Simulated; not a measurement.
The mean radii <r> (bohr) of the occupied orbitals of an atom or ion are listed with their occupations. Method: Dirac Kohn-Sham, BLYP, spin-unpolarised, spherical densities, finite nucleus; Fermi nuclear charge, rms radius of each element as measured or else 0.836 A^(1/3) + 0.57 fm; computed with a radial shooting solver on a logarithmic mesh with Libxc functionals.

| orbital | occ. | <r> |
|---|---|---|
| 1s1/2 | 2 | 0.01323 |
| 2s1/2 | 2 | 0.05470 |
| 2p1/2 | 2 | 0.04413 |
| 2p3/2 | 4 | 0.05463 |
| 3s1/2 | 2 | 0.1425 |
| 3p1/2 | 2 | 0.1336 |
| 3p3/2 | 4 | 0.1525 |
| 3d3/2 | 4 | 0.1313 |
| 3d5/2 | 6 | 0.1369 |
| 4s1/2 | 2 | 0.3092 |
| 4p1/2 | 2 | 0.3070 |
| 4p3/2 | 4 | 0.3440 |
| 4d3/2 | 4 | 0.3398 |
| 4d5/2 | 6 | 0.3508 |
| 4f5/2 | 6 | 0.3379 |
| 4f7/2 | 8 | 0.3433 |
| 5s1/2 | 2 | 0.6401 |
| 5p1/2 | 2 | 0.6639 |
| 5p3/2 | 4 | 0.7435 |
| 5d3/2 | 4 | 0.8280 |
| 5d5/2 | 6 | 0.8562 |
| 6s1/2 | 2 | 1.422 |
| 6p1/2 | 2 | 1.596 |
| 6p3/2 | 4 | 1.860 |
| 5f5/2 | 2.57143 | 1.406 |
| 6d3/2 | 0.4 | 3.104 |
| 5f7/2 | 3.42857 | 1.472 |
| 6d5/2 | 0.6 | 3.293 |

Name the element and its charge. Open shells, if any, are shared by 2j + 1.

Answer. Z = 94, plutonium, charge +1: Pu+ in [Rn] 5f6 6d1. The 1s radius gives Z: for a bare nucleus <r> = (2 gamma + 1)/(2Z) with gamma = sqrt(1 - (Z/c)^2), 0.01306 bohr for Z = 94, and screening makes it slightly larger (0.01323 here). The occupations add up to 93, and the charge is Z minus that.

Cost: the run behind this needed 0.21 s of wall time on one thread (processor not recorded).
